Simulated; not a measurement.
Minus the highest occupied eigenvalue as an estimate of the ionisation energy, Ir60+ to Ir76+. The LB94 potential has the -1/r tail that LDA and GGA lack but no energy functional. Calculated with a radial shooting solver on a logarithmic mesh with Libxc functionals: non-relativistic Kohn-Sham, LB94 model potential, spin-polarised, spherical densities, point nucleus; open shells are filled with parallel spins first (spin-orbit coupling, left out, can overturn this in heavy ions); relativity is left out, which matters for an element this heavy.

| species | configuration | HOMO | -e(HOMO) (eV) | <r> (bohr) | IE, NIST (eV) | kind |
|---|---|---|---|---|---|---|
| Ir60+ | [Ne] 3s2 3p5 | 3p down | 6325.6 | 0.183 | 6441 | theory |
| Ir61+ | [Ne] 3s2 3p4 | 3p down | 6450.2 | 0.182 | 6580 | theory |
| Ir62+ | [Ne] 3s2 3p3 | 3p up | 6595.8 | 0.182 | 6708 | theory |
| Ir63+ | [Ne] 3s2 3p2 | 3p up | 6722.9 | 0.181 | 7274 | theory |
| Ir64+ | [Ne] 3s2 3p1 | 3p up | 6850.0 | 0.180 | 7421 | theory |
| Ir65+ | [Ne] 3s2 | 3s | 7110.0 | 0.190 | 7710 | theory |
| Ir66+ | [Ne] 3s1 | 3s up | 7237.1 | 0.190 | 7850 | theory |
| Ir67+ | [Ne] | 2p | 16793.6 | 0.0688 | 17040 | theory |
| Ir68+ | [He] 2s2 2p5 | 2p down | 17124.0 | 0.0685 | 17390 | theory |
| Ir69+ | [He] 2s2 2p4 | 2p down | 17451.3 | 0.0681 | 17770 | theory |
| Ir70+ | [He] 2s2 2p3 | 2p up | 17863.9 | 0.0677 | 18120 | theory |
| Ir71+ | [He] 2s2 2p2 | 2p up | 18202.8 | 0.0673 | 20210 | theory |
| Ir72+ | [He] 2s2 2p1 | 2p up | 18538.6 | 0.0669 | 20650 | theory |
| Ir73+ | [He] 2s2 | 2s | 19015.7 | 0.0795 | 21200 | theory |
| Ir74+ | [He] 2s1 | 2s up | 19323.2 | 0.0792 | 21556.6 | theory |
| Ir75+ | [He] | 1s | 79184 | 0.0196 | 86442.4 | theory |
| Ir76+ | 1s1 | 1s up | 80485 | 0.0195 | 88114 | theory |

Reference values: NIST Atomic Spectra Database (exp. = measured, semi-emp. = semi-empirical, theory = theoretical value adopted there). Relativity is left out here, which matters for elements this heavy. Open shells are spherical and high-spin; term and fine-structure splittings are not resolved. For the highly charged ions the gap to NIST does not measure LB94 alone. Relativity, which these runs lack, binds the s electron of Ir76+ more strongly by about 7600 eV (Dirac minus Schroedinger energy of a one-electron ion with the same level; inner penetration adds to it), while NIST minus -e(HOMO) is 7628.6 eV. Steps in the NIST column where removal passes from j = l + 1/2 to j = l - 1/2 have no counterpart in these runs.

Timing: 17 timed runs behind this took 0.02 to 0.08 s of wall time each (median 0.05 s), on one thread (processor not recorded).
